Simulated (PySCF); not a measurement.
Species: C5H7BrO.
SMILES with atom numbers: `[CH3:1]/[CH:2]=[C:3](/[CH3:4])[C:5](=[O:6])[Br:7]` (hydrogens: H8, H9, H10 on C1; H11 on C2; H12, H13, H14 on C4)

Geometry (PBE0-D3(BJ)/def2-SVP, Å), atoms numbered from 1 in this order:
```
atom  x, y, z in Å
C1     2.0249   -0.4994    0.1146
C2     0.5817   -0.7699   -0.1343
C3    -0.4707    0.0763   -0.0335
C4    -1.8715   -0.3695   -0.3232
C5    -0.1872    1.4689    0.3735
O6     0.8639    1.9437    0.6538
Br7   -1.7837    2.6404    0.4377
H8     2.1950   -0.1510    1.1456
H9     2.3983    0.3138   -0.5278
H10    2.6283   -1.3993   -0.0622
H11    0.3275   -1.7914   -0.4422
H12   -2.5313   -0.2169    0.5441
H13   -2.3115    0.1971   -1.1578
H14   -1.8810   -1.4367   -0.5839
```

All values: PBE0/pcSseg-1 and PBE0/def2-SVPD (PySCF, non-relativistic), on one gas-phase PBE0-D3(BJ)/def2-SVP geometry that isn't relaxed in the solvent. The solvent is an IEF-PCM continuum (cavity from Bondi-type radii × 1.2). The model holds no explicit solvent molecules, cavitation or dispersion. Spin–orbit coupling is left out although an atom past zinc is present.

Gas phase at PBE0/pcSseg-1: HOMO -7.92 eV, LUMO -2.06 eV, dipole 3.55 D.

What does the continuum do to the energy, the frontier levels and the dipole at PBE0/pcSseg-1 in dichloromethane and dimethylsulfoxide?

| solvent | ε | E(solvent) − E(gas) (kcal/mol) | polarisation term (kcal/mol) | distortion of the solute (kcal/mol) | HOMO (eV) | LUMO (eV) | dipole (D) |
| --- | --- | --- | --- | --- | --- | --- | --- |
| dichloromethane | 8.93 | -3.52 | -4.14 | 0.62 | -7.74 | -2.00 | 4.54 |
| dimethylsulfoxide | 46.83 | -4.12 | -4.98 | 0.86 | -7.72 | -1.99 | 4.72 |

The polarisation term is half the interaction of the solute with the surface charges that it induces; the rest is the cost of distorting the solute's density. The sum is the electrostatic part of solvation alone. From dichloromethane to dimethylsulfoxide the lowering changes by a factor 1.17, Onsager's factor (ε − 1)/(2ε + 1) by 1.15 and ε itself by 5.2.

Which radius a makes the point-dipole formula ΔE = −[(ε − 1)/(2ε + 1)]·μ²/a³ give the value in dimethylsulfoxide, with the gas-phase dipole?

μ = 1.396 au and |ΔE| = 0.00657 Eh give a = 2.77 Å; the farthest nucleus lies 3.22 Å from the centroid of the nuclei, so such a sphere wouldn't even hold the nuclei. The formula assumes a rigid point dipole at the centre of a sphere.

Give the dipole vector in the frame of the coordinates (D, pointing from negative to positive charge), gas and dimethylsulfoxide.

Gas (0.23, -3.43, -0.89), solvent (0.35, -4.55, -1.17). Its length changes by +33 % and its direction by less than 1°.

Which Mulliken charges (PBE0/pcSseg-1) respond most in dichloromethane (means over atoms taken as equivalent)?

```
      atoms                      environment  gas (e)  solvent (e)  change
         O6                  carbonyl oxygen   -0.304       -0.331  -0.027
        Br7              bromine bonded to C   -0.202       -0.226  -0.024
        H11                 vinylic hydrogen   +0.114       +0.134  +0.020
         C2                 alkene CH carbon   -0.128       -0.110  +0.018
         C3  fully substituted alkene carbon   -0.356       -0.370  -0.014
         C1                   allylic carbon   -0.191       -0.200  -0.009
         C5               acyl halide carbon   +0.320       +0.328  +0.008
H12/H13/H14                  methyl hydrogen   +0.138       +0.144  +0.006
         C4                   allylic carbon   -0.104       -0.110  -0.006
  H8/H9/H10                  methyl hydrogen   +0.146       +0.151  +0.005
```

Which Mayer bond orders change most in dichloromethane?

| bond | length (Å) | gas | solvent | change |
| --- | --- | --- | --- | --- |
| C2–C3 | 1.354 | 1.766 | 1.751 | -0.015 |
| C5–O6 | 1.187 | 2.026 | 2.012 | -0.014 |
| C5–Br7 | 1.981 | 0.942 | 0.929 | -0.013 |
| C3–C5 | 1.478 | 0.951 | 0.963 | +0.012 |
| C2–H11 | 1.097 | 0.946 | 0.942 | -0.004 |
| C4–H14 | 1.099 | 0.943 | 0.940 | -0.003 |
| C3–C4 | 1.498 | 1.077 | 1.074 | -0.003 |
| C1–C2 | 1.489 | 1.100 | 1.102 | +0.002 |

Gas phase at PBE0/def2-SVPD: HOMO -7.93 eV, LUMO -2.15 eV, dipole 3.57 D.

What does the continuum do to the energy, the frontier levels and the dipole at PBE0/def2-SVPD in dichloromethane?

```json
{"solvent": "dichloromethane", "ε": "8.93", "E(solvent) − E(gas) (kcal/mol)": "-3.55", "polarisation term (kcal/mol)": "-4.27", "distortion of the solute (kcal/mol)": "0.72", "HOMO (eV)": "-7.74", "LUMO (eV)": "-2.08", "dipole (D)": "4.70"}
```

How does the static polarisability (PBE0/def2-SVPD, frozen core, with the continuum's full static response) change?

| medium | isotropic (au) | principal values (au) | ⟨r²⟩ of the electrons (bohr²) |
| --- | --- | --- | --- |
| gas | 90.2 | 60.2, 84.4, 126.1 | 1339.3 |
| dichloromethane | 120.2 | 80.3, 111.4, 169.1 | 1338.2 |

The isotropic value in dichloromethane is 1.33 times the gas-phase one; no cavity-field correction is applied. ⟨r²⟩ is taken about the centre of nuclear charge.

Wall time of the runs with 14 atoms in the input: PBE0/pcSseg-1 NMR shielding (3 runs), 22 to 23 s each; TDDFT PBE0/def2-SVPD (2 runs), 34 s to 4.6 min each. They ran on one thread of Arm Neoverse V1. This isn't a like-for-like benchmark. The hosts were shared with other jobs.
